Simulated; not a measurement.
Harmonic frequencies (cm⁻¹) at PBE0-D4/def2-TZVP from the program: 65, 116, 316, 316, 437, 720, 958, 971, 1347, 1475, 1480, 1639, 3059, 3143, 3146.

Which molecule is it?
A. `C[S][MgH]`
B. `C[O][MgH]`
C. `C[O][Mg][OH]`
D. `[NH2][Mg][Br]`

A.

Wall times of runs on species here: PBE0-D4/def2-TZVP vibrational analysis (4 runs), 41 to 79 s each. They ran on 2 threads of AMD EPYC 7R13 (where recorded). Some shared hosts; development build.
